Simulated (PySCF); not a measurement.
A series of related molecules.

All values: PBE0/pcSseg-1 (PySCF) at GFN2-xTB geometries, gas phase, one conformer each.

Question: Rank by dipole moment, lowest first.
A. `[CH2:1]=[CH:2][Si@@H:3]1[CH2:4][C@@H:5]1[S:6][CH:7]([CH3:8])[CH3:9]` with C1–C2–Si3–C4 -148°, C4–C5–S6–C7 87°, C5–S6–C7–C8 68°
B. `[CH3:1][CH:2]([CH3:3])[S:4][C@@H:5]1[CH2:6][Si@H:7]1[SH:8]` with C1–C2–S4–C5 -85°, C2–S4–C5–C6 -75°, C6–Si7–S8–H 112°
C. `[CH3:1][CH:2]([CH3:3])[S:4][C@@H:5]1[CH2:6][Si@H:7]1[C:8](=[O:9])[OH:10]` with C1–C2–S4–C5 -68°, C2–S4–C5–C6 161°, C6–Si7–C8–O9 27°, Si7–C8–O10–H 180°
D. `[CH3:1][CH:2]([CH3:3])[S:4][C@H:5]1[CH2:6][SiH2:7]1` with C1–C2–S4–C5 68°, C2–S4–C5–C6 -159°
E. `[CH3:1][CH:2]([CH3:3])[S:4][C@@H:5]1[CH2:6][Si@@H:7]1[C:8]#[N:9]` with C1–C2–S4–C5 -66°, C2–S4–C5–C6 160°
F. `[CH3:1][CH:2]([CH3:3])[S:4][C@@H:5]1[CH2:6][Si@@H:7]1[CH2:8][C:9]#[N:10]` with C1–C2–S4–C5 -68°, C2–S4–C5–C6 174°, C6–Si7–C8–C9 98°

Answer: A (1.06 D), B (1.49 D), D (1.73 D), C (1.97 D), E (3.95 D), F (4.70 D).

Question: Rank by the highest IAO charge on any atom, lowest value first.
A. `CC(C)S[C@@H]1C[Si@H]1C(F)F`
B. `CC(C)S[C@@H]1C[Si@@H]1C#N`
C. `CC(C)S[C@@H]1C[Si@H]1C`
D. `CC(C)S[C@H]1C[SiH2]1`
E. `CC[Si@@H]1C[C@@H]1SC(C)C`
F. `CS[Si@@H]1C[C@H]1SC(C)C`

Answer: D (+0.615 e), F (+0.708 e), B (+0.757 e), A (+0.777 e), E (+0.797 e), C (+0.819 e).

Question: Rank by HOMO–LUMO gap, highest first.
A. `[C@@H]1(SC(C)C)C[Si@@H]1C#N`
B. `CC(C)S[C@@H]1C[Si@@H]1CC#N`
C. `CC(C)S[C@H]1C[SiH2]1`
D. `CC(C)S[C@@H]1C[Si@H]1C(F)F`
E. `C=C[Si@@H]1C[C@@H]1SC(C)C`
F. `CC[Si@@H]1C[C@@H]1SC(C)C`

Answer: F (6.61 eV), D (6.29 eV), B (6.12 eV), C (5.95 eV), E (5.44 eV), A (5.21 eV).

All values together:

```csv
SMILES,change,formula,μ (D),HOMO (eV),LUMO (eV),lowest IAO charge (e),highest IAO charge (e),lowest Hirshfeld charge (e),highest Hirshfeld charge (e)
CC(C)S[C@H]1C[SiH2]1,parent,C5H12SSi,1.73,-5.87,0.08,-0.512 (C),+0.615 (Si),-0.168 (C),+0.298 (Si)
C=C[Si@@H]1C[C@@H]1SC(C)C,H on Si replaced by vinyl,C7H14SSi,1.06,-6.08,-0.65,-0.530 (C),+0.803 (Si),-0.177 (C),+0.328 (Si)
CC(C)S[C@@H]1C[Si@H]1C(=O)O,H on Si replaced by COOH,C6H12O2SSi,1.97,-6.05,-1.12,-0.500 (C),+0.711 (Si),-0.265 (O),+0.310 (Si)
CC(C)S[C@@H]1C[Si@@H]1C#N,H on Si replaced by CN,C6H11NSSi,3.95,-6.27,-1.06,-0.502 (C),+0.757 (Si),-0.184 (N),+0.362 (Si)
CC(C)S[C@@H]1C[Si@H]1S,H on Si replaced by SH,C5H12S2Si,1.49,-6.33,-0.22,-0.525 (C),+0.721 (Si),-0.172 (C),+0.300 (Si)
CC[Si@@H]1C[C@@H]1SC(C)C,H on Si replaced by C2H5,C7H16SSi,0.91,-6.05,0.56,-0.532 (C),+0.797 (Si),-0.180 (C),+0.336 (Si)
CS[Si@@H]1C[C@H]1SC(C)C,H on Si replaced by SCH3,C6H14S2Si,1.94,-6.16,-0.14,-0.538 (C),+0.708 (Si),-0.179 (C),+0.291 (Si)
CC(C)S[C@@H]1C[Si@@H]1CC#N,H on Si replaced by CH2CN,C7H13NSSi,4.70,-6.19,-0.07,-0.568 (C),+0.800 (Si),-0.240 (N),+0.347 (Si)
CC(C)S[C@@H]1C[Si@H]1C(F)F,H on Si replaced by CHF2,C6H12F2SSi,1.61,-6.34,-0.05,-0.518 (C),+0.777 (Si),-0.169 (C),+0.322 (Si)
CC(C)S[C@@H]1C[Si@H]1C,H on Si replaced by CH3,C6H14SSi,1.99,-6.06,0.59,-0.710 (C),+0.819 (Si),-0.202 (C),+0.344 (Si)
CC(C)S[C@@H]1C[Si@H]1CF,H on Si replaced by CH2F,C6H13FSSi,2.01,-6.29,0.07,-0.528 (C),+0.805 (Si),-0.174 (C),+0.336 (Si)
```

Conformers: `[CH3:1][CH:2]([CH3:3])[S:4][C@H:5]1[CH2:6][SiH2:7]1` with C1–C2–S4–C5 68°, C2–S4–C5–C6 -159°; `[CH2:1]=[CH:2][Si@@H:3]1[CH2:4][C@@H:5]1[S:6][CH:7]([CH3:8])[CH3:9]` with C1–C2–Si3–C4 -148°, C4–C5–S6–C7 87°, C5–S6–C7–C8 68°; `[CH3:1][CH:2]([CH3:3])[S:4][C@@H:5]1[CH2:6][Si@H:7]1[C:8](=[O:9])[OH:10]` with C1–C2–S4–C5 -68°, C2–S4–C5–C6 161°, C6–Si7–C8–O9 27°, Si7–C8–O10–H 180°; `[CH3:1][CH:2]([CH3:3])[S:4][C@@H:5]1[CH2:6][Si@@H:7]1[C:8]#[N:9]` with C1–C2–S4–C5 -66°, C2–S4–C5–C6 160°; `[CH3:1][CH:2]([CH3:3])[S:4][C@@H:5]1[CH2:6][Si@H:7]1[SH:8]` with C1–C2–S4–C5 -85°, C2–S4–C5–C6 -75°, C6–Si7–S8–H 112°; `[CH3:1][CH2:2][Si@@H:3]1[CH2:4][C@@H:5]1[S:6][CH:7]([CH3:8])[CH3:9]` with C1–C2–Si3–C4 154°, C4–C5–S6–C7 85°, C5–S6–C7–C8 -62°; `[CH3:1][S:2][Si@@H:3]1[CH2:4][C@H:5]1[S:6][CH:7]([CH3:8])[CH3:9]` with C1–S2–Si3–C4 -89°, C4–C5–S6–C7 -94°, C5–S6–C7–C8 -164°; `[CH3:1][CH:2]([CH3:3])[S:4][C@@H:5]1[CH2:6][Si@@H:7]1[CH2:8][C:9]#[N:10]` with C1–C2–S4–C5 -68°, C2–S4–C5–C6 174°, C6–Si7–C8–C9 98°; `[CH3:1][CH:2]([CH3:3])[S:4][C@@H:5]1[CH2:6][Si@H:7]1[CH:8]([F:9])[F:10]` with C1–C2–S4–C5 58°, C2–S4–C5–C6 -89°, C6–Si7–C8–F9 -104°; `[CH3:1][CH:2]([CH3:3])[S:4][C@@H:5]1[CH2:6][Si@H:7]1[CH3:8]` with C1–C2–S4–C5 155°, C2–S4–C5–C6 -71°; `[CH3:1][CH:2]([CH3:3])[S:4][C@@H:5]1[CH2:6][Si@H:7]1[CH2:8][F:9]` with C1–C2–S4–C5 165°, C2–S4–C5–C6 -67°, C6–Si7–C8–F9 -103°.

Q: Give the shifts from the parent, `CC(C)S[C@H]1C[SiH2]1`.

A: 
```json
{"SMILES": "C=C[Si@@H]1C[C@@H]1SC(C)C", "change in μ (D)": "-0.67", "change in HOMO (eV)": "-0.21", "change in LUMO (eV)": "-0.73"}
{"SMILES": "CC(C)S[C@@H]1C[Si@H]1C(=O)O", "change in μ (D)": "+0.24", "change in HOMO (eV)": "-0.18", "change in LUMO (eV)": "-1.20"}
{"SMILES": "CC(C)S[C@@H]1C[Si@@H]1C#N", "change in μ (D)": "+2.22", "change in HOMO (eV)": "-0.40", "change in LUMO (eV)": "-1.14"}
{"SMILES": "CC(C)S[C@@H]1C[Si@H]1S", "change in μ (D)": "-0.24", "change in HOMO (eV)": "-0.46", "change in LUMO (eV)": "-0.30"}
{"SMILES": "CC[Si@@H]1C[C@@H]1SC(C)C", "change in μ (D)": "-0.82", "change in HOMO (eV)": "-0.18", "change in LUMO (eV)": "+0.48"}
{"SMILES": "CS[Si@@H]1C[C@H]1SC(C)C", "change in μ (D)": "+0.21", "change in HOMO (eV)": "-0.29", "change in LUMO (eV)": "-0.22"}
{"SMILES": "CC(C)S[C@@H]1C[Si@@H]1CC#N", "change in μ (D)": "+2.97", "change in HOMO (eV)": "-0.32", "change in LUMO (eV)": "-0.15"}
{"SMILES": "CC(C)S[C@@H]1C[Si@H]1C(F)F", "change in μ (D)": "-0.12", "change in HOMO (eV)": "-0.47", "change in LUMO (eV)": "-0.13"}
{"SMILES": "CC(C)S[C@@H]1C[Si@H]1C", "change in μ (D)": "+0.26", "change in HOMO (eV)": "-0.19", "change in LUMO (eV)": "+0.51"}
{"SMILES": "CC(C)S[C@@H]1C[Si@H]1CF", "change in μ (D)": "+0.28", "change in HOMO (eV)": "-0.42", "change in LUMO (eV)": "-0.01"}
```

Timing: 11 timed runs behind this (PBE0/pcSseg-1 NMR shielding; inputs of 19 to 25 atoms) took 59 s to 2.1 min of wall time each (median 1.8 min), on one thread of Arm Neoverse N1. The hosts were shared with other jobs, which can slow a run.
